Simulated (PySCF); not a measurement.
## [Ra(OCH3)]+ at several levels of theory

Computed with PySCF 2.14.0 (density fitting, no spin-orbit coupling) at the geometry relaxed with PBE:

```xyz
6
[Ra(OCH3)]+ (singlet)
Ra    0.0000    0.0000   -0.2931
O     0.0000    0.0000    1.9624
C     0.0000    0.0000    3.3688
H    -1.0360    0.0000    3.7788
H     0.5181   -0.8972    3.7788
H     0.5181    0.8972    3.7788
```

```json
{"level": "PBE", "basis": "Ra CRENBL with ECP78, O def2-SVP, C def2-SVP, H def2-SVP", "state": "singlet", "HOMO (eV)": "-9.05", "gap (eV)": "2.60", "charge on Ra1 (e)": "1.40", "dipole about the centre of mass (D)": "4.49", "largest force component (eV/Å)": "0.02"}
{"level": "TPSS", "basis": "the same", "state": "singlet", "HOMO (eV)": "-9.10", "gap (eV)": "2.88", "charge on Ra1 (e)": "1.42", "dipole about the centre of mass (D)": "4.67", "largest force component (eV/Å)": "0.43"}
{"level": "PBE", "basis": "Ra CRENBL with ECP78, O def2-TZVP, C def2-TZVP, H def2-TZVP", "state": "singlet", "HOMO (eV)": "-9.19", "gap (eV)": "2.71", "charge on Ra1 (e)": "1.54", "dipole about the centre of mass (D)": "4.86", "largest force component (eV/Å)": "0.64"}
{"level": "PBE", "basis": "Ra cc-pVDZ-X2C, O x2c-SVPall, C x2c-SVPall, H x2c-SVPall", "state": "singlet", "HOMO (eV)": "-9.21", "gap (eV)": "2.47", "charge on Ra1 (e)": "1.32", "dipole about the centre of mass (D)": "4.42", "largest force component (eV/Å)": "0.65"}
```

Charges are Mulliken's, which hang on the basis. The relaxation used the grid (50, 194), these runs (75, 302) or, all-electron (x2c bases, spin-free X2C Hamiltonian), (99, 590).

(1) A further run in the first row's basis gives HOMO (eV) -9.15, gap (eV) 2.82, charge on Ra1 (e) 1.40, dipole about the centre of mass (D) 4.48, largest force component (eV/Å) 0.09. Which level was it?
A. BP86
B. PBE0
C. TPSSh

Answers

(1) A. The others give HOMO -9.62 eV (TPSSh); -10.37 eV (PBE0).

Timing: 7 timed runs behind this (inputs of 6 atoms) needed 1.6 to 16 s of wall time each (median 2.5 s), on 2 threads of AMD EPYC 9B45 (Zen 5). The hosts were shared with other jobs.
